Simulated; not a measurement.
Fractional charge and spin in the 7s shell of flerovium: the spin-up occupation runs from 0 to 1 and the spin-down occupation from 0 to 1; the fullest corner is Fl, [Rn] 5f14 6d10 7p(up 1, down 1) 7s(up 1, down 1). Method: scalar-relativistic Kohn-Sham, r2SCAN, spin-polarised, spherical densities, finite nucleus; meta-GGA in the generalised Kohn-Sham scheme; Fermi nuclear charge, rms radius of each element as measured or else 0.836 A^(1/3) + 0.57 fm; computed with a radial shooting solver on a logarithmic mesh with Libxc functionals. Energy (eV) minus the two flat planes that join the four corners (they meet along the diagonal where the two added fractions sum to one electron); zero is where a piecewise linear energy would lie.

| down \ up | 0 | 0.25 | 0.5 | 0.75 | 1 |
|---|---|---|---|---|---|
| 0 | 0.000 | -0.811 | -1.075 | -0.803 | 0.000 |
| 0.25 | -0.811 | -0.985 | -0.622 | 0.269 | -0.738 |
| 0.5 | -1.075 | -0.622 | 0.360 | -0.558 | -0.972 |
| 0.75 | -0.803 | 0.269 | -0.558 | -0.882 | -0.719 |
| 1 | 0.000 | -0.738 | -0.972 | -0.719 | 0.000 |

Corners above the fullest one (they belong to Fl+ and the next ion): (up 1, down 0) 19.804 eV, (up 0, down 1) 19.804 eV, (up 0, down 0) 49.271 eV. With half an added electron in each spin the energy lies 0.360 eV from the planes, and with half an added electron in spin up alone -1.075 eV. The planes are only a guide here: the flat-plane condition holds for ground states with one frontier orbital, while this shell lies below other occupied shells, so the corners above the fullest one are inner-hole states and not the ground states of those ions.

Run times: 15 timed runs behind this took 0.28 to 3 s of wall time each (median 0.29 s), on one thread (processor not recorded).
